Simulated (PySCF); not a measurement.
Job file and geometry (Å, from GFN2-xTB) of an NMR shielding run on `CO/C=C\[C@H](Cl)[GeH3]`, C₄H₉ClGeO, PySCF, GIAO PBE0/pcSseg-1 NMR shielding, non-relativistic, gas phase; density fitting, a coarse starting grid and PySCF grid level 2 are the driver's defaults:

```
$ OMP_NUM_THREADS=1 python probes_run.py task.json out

{"job": {"kind": "nmr", "xc": "PBE0", "basis": "pcSseg-1"}, "charge": 0, "multiplicity": 1}
C      2.027666    -0.929202     1.136332
O      0.876678    -0.329525     0.592727
C      0.968413     0.103011    -0.690805
C     -0.076137     0.632833    -1.314935
C     -1.388185     0.827227    -0.663689
Cl    -1.544235     2.568654    -0.190710
Ge    -1.767862    -0.138653     1.027735
H      2.867527    -0.227330     1.148985
H      2.312248    -1.824741     0.574677
H      1.774117    -1.210576     2.156300
H      1.931148    -0.015892    -1.174255
H      0.040463     0.985824    -2.328298
H     -2.190312     0.677267    -1.387812
H     -1.064313     0.449013     2.197335
H     -1.531228    -1.612086     0.920160
H     -3.243586     0.053120     1.252325
```

**Question.** Write the output of this run.

**Answer.** 
```
coarse grid: 61880 points
cycle   1  E = -2769.1808111080  dE =  1.577e-01  |g| = 9.521e-01  |ddm| = 3.671e+00
cycle   2  E = -2769.1432649032  dE =  3.755e-02  |g| = 1.014e+00  |ddm| = 1.145e+00
cycle   3  E = -2769.2597153759  dE = -1.165e-01  |g| = 1.589e-01  |ddm| = 7.011e-01
cycle   4  E = -2769.2634072999  dE = -3.692e-03  |g| = 6.553e-02  |ddm| = 1.224e-01
cycle   5  E = -2769.2640098239  dE = -6.025e-04  |g| = 1.349e-02  |ddm| = 5.094e-02
cycle   6  E = -2769.2640475501  dE = -3.773e-05  |g| = 5.011e-03  |ddm| = 1.536e-02
cycle   7  E = -2769.2640533603  dE = -5.810e-06  |g| = 1.170e-03  |ddm| = 5.074e-03
final grid: 129176 points
cycle   8  E = -2769.2640363908  dE =  4.390e-07  |g| = 1.800e-03  |ddm| = 3.437e-03
cycle   9  E = -2769.2640345783  dE =  1.812e-06  |g| = 3.213e-03  |ddm| = 4.485e-03
cycle  10  E = -2769.2640372111  dE = -2.633e-06  |g| = 2.575e-04  |ddm| = 2.878e-03
cycle  11  E = -2769.2640372243  dE = -1.316e-08  |g| = 4.868e-05  |ddm| = 2.598e-04
cycle  12  E = -2769.2640372247  dE = -4.256e-10  |g| = 8.893e-06  |ddm| = 4.095e-05
converged SCF energy = -2769.2640372247

GIAO shielding tensors (ppm)
atom      isotropic    diamagn.    paramagn.     s11        s22        s33       span
  0 C      128.900     242.046    -113.147     99.438    101.899    185.361     85.923
  1 O      233.335     402.360    -169.025    121.356    276.325    302.324    180.968
  2 C       29.799     252.994    -223.195    -59.254     60.631     88.021    147.274
  3 C       72.948     254.857    -181.909    -28.344     96.292    150.896    179.239
  4 C      143.357     248.363    -105.007    113.616    140.898    175.556     61.941
  5 Cl     754.791    1146.750    -391.959    505.242    695.578   1063.553    558.311
  6 Ge    1527.397    2753.758   -1226.362   1428.294   1497.933   1655.963    227.668
  7 H       27.988      27.720       0.269     24.008     25.611     34.347     10.339
  8 H       28.131      28.143      -0.012     24.234     25.551     34.606     10.372
  9 H       27.676      28.424      -0.748     23.323     26.152     33.553     10.230
 10 H       25.541      31.007      -5.466     22.610     26.247     27.765      5.155
 11 H       26.379      31.191      -4.812     23.634     26.383     29.120      5.485
 12 H       27.786      30.377      -2.591     23.739     25.821     33.798     10.059
 13 H       27.693      29.326      -1.633     21.862     23.764     37.453     15.591
 14 H       27.592      29.571      -1.979     20.635     23.341     38.800     18.165
 15 H       27.877      28.982      -1.105     20.773     23.121     39.737     18.964
```

Relativistic effects, spin–orbit coupling among them, are left out; they matter for Ge and for the light atoms bonded to it.

Size and cost of the density-fitted run: 195 basis functions, 64 s wall time on 1 thread of an Arm Neoverse N1, shared host; peak memory 1 GiB.
